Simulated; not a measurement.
At65+, 20 electrons, occupied as [Ar] 3d2.

All-electron calculation, scalar-relativistic Kohn-Sham, SCAN, spin-polarised, spherical densities, finite nucleus; open shells are filled with parallel spins first (spin-orbit coupling, left out, can overturn this in heavy ions); meta-GGA in the generalised Kohn-Sham scheme; Fermi nuclear charge, rms radius 5.5391 fm. Program: a radial shooting solver on a logarithmic mesh with Libxc functionals.

Energy parts (eV):
part                       energy
total                  -496908.69
kinetic                 582725.66
electron-nucleus      -1128574.13
Hartree                  55102.94
exchange-correlation     -6163.16

Orbitals (lengths in bohr, moments of r in powers of bohr):
[
 {"orbital": "1s up", "occ.": "1", "eigenvalue (eV)": "-101012.2", "<r>": "0.01529"},
 {"orbital": "1s down", "occ.": "1", "eigenvalue (eV)": "-101011.7", "<r>": "0.01529"},
 {"orbital": "2s up", "occ.": "1", "eigenvalue (eV)": "-22356.13", "<r>": "0.06387"},
 {"orbital": "2s down", "occ.": "1", "eigenvalue (eV)": "-22337.87", "<r>": "0.06382"},
 {"orbital": "2p up", "occ.": "3", "eigenvalue (eV)": "-19767.72", "<r>": "0.05833"},
 {"orbital": "2p down", "occ.": "3", "eigenvalue (eV)": "-19752.77", "<r>": "0.05828"},
 {"orbital": "3s up", "occ.": "1", "eigenvalue (eV)": "-8624.107", "<r>": "0.1573"},
 {"orbital": "3s down", "occ.": "1", "eigenvalue (eV)": "-8603.928", "<r>": "0.1575"},
 {"orbital": "3p up", "occ.": "3", "eigenvalue (eV)": "-7870.383", "<r>": "0.1574"},
 {"orbital": "3p down", "occ.": "3", "eigenvalue (eV)": "-7850.135", "<r>": "0.1576"},
 {"orbital": "3d up", "occ.": "2", "eigenvalue (eV)": "-7253.997", "<r>": "0.1403"}
]

The highest occupied level is 3d up at -7254.0 eV. The electron density at the nucleus is 3.791e+06 e/bohr^3 (large components only). Spin moment in Bohr magnetons: 2. Summed over all electrons, <r^2> = 0.3093 bohr^2, which gives a Langevin (diamagnetic) susceptibility term of -0.245 x 10^-6 cm^3/mol. For comparison, the ionisation energy in NIST's Atomic Spectra Database is 7410 eV (theoretical). In exact Kohn-Sham theory the highest level is minus the ionisation energy, but local and semilocal functionals leave it too shallow, through self-interaction and a potential that decays too fast; potentials with the right tail come closer.

Empty levels of this run are not shown, since the potential may be unsettled where no density lies.

The run behind this took 0.14 s on one thread (processor not recorded).
